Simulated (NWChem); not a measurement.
System: BAsH₃F₃; SMILES of its parts FB(F)F.[AsH3]

```xyz
8

B      0.0016     1.6567     0.0552
F      1.1758     1.6458     0.6464
F     -1.0954     1.6127     0.7782
F     -0.0766     1.8660    -1.2404
As     0.0164    -1.4029    -0.3177
H      1.0985    -2.1338    -1.0947
H     -1.1161    -2.1442    -1.0083
H      0.0667    -2.3714     0.8522
```
Atoms are numbered in this order, from 1.

Coordinates come from a PBE0/def2-SVP optimisation.

### Question
Give the principal values of the shielding tensors (ppm) of B1, F2, F3, F4, As5 from PBE/pcSseg-1, GIAO (NWChem), with their diamagnetic and paramagnetic parts as GIAO splits them.

### Answer
```json
[
 {"atom": "B1", "σ11": "77.2", "σ22": "88.6", "σ33": "88.6", "isotropic": "84.8", "diamagnetic": "197.5", "paramagnetic": "-112.7"},
 {"atom": "F2", "σ11": "142.0", "σ22": "328.1", "σ33": "361.2", "isotropic": "277.1", "diamagnetic": "469.2", "paramagnetic": "-192.1"},
 {"atom": "F3", "σ11": "142.1", "σ22": "327.9", "σ33": "361.2", "isotropic": "277.1", "diamagnetic": "469.2", "paramagnetic": "-192.2"},
 {"atom": "F4", "σ11": "142.0", "σ22": "328.0", "σ33": "361.2", "isotropic": "277.1", "diamagnetic": "469.2", "paramagnetic": "-192.2"},
 {"atom": "As5", "σ11": "1765.4", "σ22": "1875.1", "σ33": "1875.2", "isotropic": "1838.6", "diamagnetic": "2876.7", "paramagnetic": "-1038.1"}
]
```
